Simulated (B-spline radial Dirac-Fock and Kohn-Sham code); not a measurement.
The free bohrium atom: differential elastic cross section for electrons at 100 keV

Model: relativistic (Dirac) partial waves in the static field of the Dirac-Fock atom with Furness-McCarthy exchange, without polarisation or absorption potentials. Program: a B-spline atomic structure program.

```
θ (°)  dσ/dΩ (Å²/sr)  Sherman function
    0            248             0.000
    1           63.5             0.000
    2           14.7             0.000
    3           4.86             0.000
    5           1.02             0.000
    7          0.354             0.000
   10          0.111             0.000
   15         0.0301            -0.003
   20         0.0114            -0.004
   25        0.00516             0.001
   30        0.00266             0.017
   40       0.000937             0.080
   50       0.000438             0.145
   60       0.000258             0.136
   70       0.000180             0.030
   80       0.000140            -0.139
   90       0.000116            -0.324
  100       0.000101            -0.485
  110       9.03e-05            -0.598
  120       8.33e-05            -0.651
  130       7.85e-05            -0.643
  140       7.52e-05            -0.579
  150       7.32e-05            -0.471
  160       7.19e-05            -0.331
  170       7.12e-05            -0.171
  180       7.10e-05             0.000
```

The total elastic cross section is 0.313 Å², the first transport cross section 0.00244 Å² and the second, weighted with (3/2) sin²θ, 0.00487 Å². The mean deflection is ⟨1 − cos θ⟩ = 0.00781, and 0.17 % of the collisions scatter beyond 90°.

Values without a named source are computed, but for edge energies of neutral atoms, which are taken from tables.
